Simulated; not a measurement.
Reactions of `C[NH][AlH2]`.

Gas-phase electronic energies from the program, PBE0-D4/def2-TZVP geometries. CCSD(T)/CBS adds triple-zeta CCSD(T) − MP2 to the extrapolated MP2 energy (def2 sets, frozen cores). This one scheme is used for every species. Double bonds are as drawn, so ΔE can hold a change between cis and trans. Functionals use def2-TZVPP. B3LYP here is the variant with VWN-RPA as its local correlation; programs differ in this. For Ge outer-core shells are correlated without core-valence functions, which leaves a few kJ/mol of doubt a bond. Scalar relativity is left out up to krypton. One conformer a species, not always the lowest. Close contacts that the SMILES don't draw, and that count in the energies: Al···F 2.00 Å in `FC[S][AlH2]`.

| reaction | HF/CBS(def2) (kJ/mol) | B2PLYP (kJ/mol) | B3LYP-D4 (kJ/mol) | PBE0-D4 (kJ/mol) | CCSD(T)/CBS(def2) (kJ/mol) |
| --- | --- | --- | --- | --- | --- |
| `C[NH][AlH2]` + `FCS` → `FC[S][AlH2]` + CH₃NH₂ | -16 | -17 | -14 | -22 | -25 |
| `C[NH][AlH2]` + `NC#C[SiH3]` → `[AlH2][NH]C#C[SiH3]` + CH₃NH₂ | -15 | -10 | -10 | -9 | -12 |
| `C[NH][AlH2]` + `CB(C)S` → `CSB(C)C` + `[NH2][AlH2]` | -25 | -31 | -32 | -33 | -35 |
| `C[NH][AlH2]` + `[CH3][GeH]([SH])[Cl]` → `C[NH][AlH][SH]` + `[CH3][GeH2][Cl]` | -64 | -60 | -57 | -59 | -62 |
| `C[NH][AlH2]` + `N[SiH2][SiH](O)S` → `C[NH][AlH][NH2]` + `O[SiH]([SiH3])S` | -48 | -47 | -44 | -43 | -47 |
| `C[NH][AlH2]` + `C[S][Zn][SH]` → `C[S][Zn][S]C` + `[NH2][AlH2]` | -10 | -16 | -16 | -16 | -18 |
| `C[NH][AlH2]` + `CNC` → `C[N](C)[AlH2]` + CH₃NH₂ | 8 | 3 | 1 | 1 | 1 |
| `C[NH][AlH2]` + `OBCO` → `C[NH][AlH][OH]` + `CBO` | -235 | -239 | -232 | -227 | -239 |
| `C[NH][AlH2]` + `N[Si]1(Cl)CO1` → `[AlH2][NH][Si]1(Cl)CO1` + CH₃NH₂ | -8 | -5 | -5 | -7 | -9 |
| `C[NH][AlH2]` + `C/C=C\F` → `C/[C]([AlH2])=C\F` + CH₃NH₂ | 89 | 87 | 85 | 79 | 84 |

Largest T1 diagnostic: 0.014, for `C[S][Zn][SH]`.

Wall times of runs on species here (6 to 14 atoms): PBE0-D4/def2-TZVPP single point (26 runs), 1.1 to 8.5 s each on 2 to 4 threads, plus one NVIDIA H100 GPU for one of the runs; PBE0-D4/def2-TZVP vibrational analysis (21 runs), 25 s to 5.3 min each on 2 to 4 threads, plus one NVIDIA H100 GPU for 2 of the runs. They ran on various AMD EPYC and Arm Neoverse processors (where recorded). Some hosts and some GPUs were shared, so the times are rough. The program was a development build.
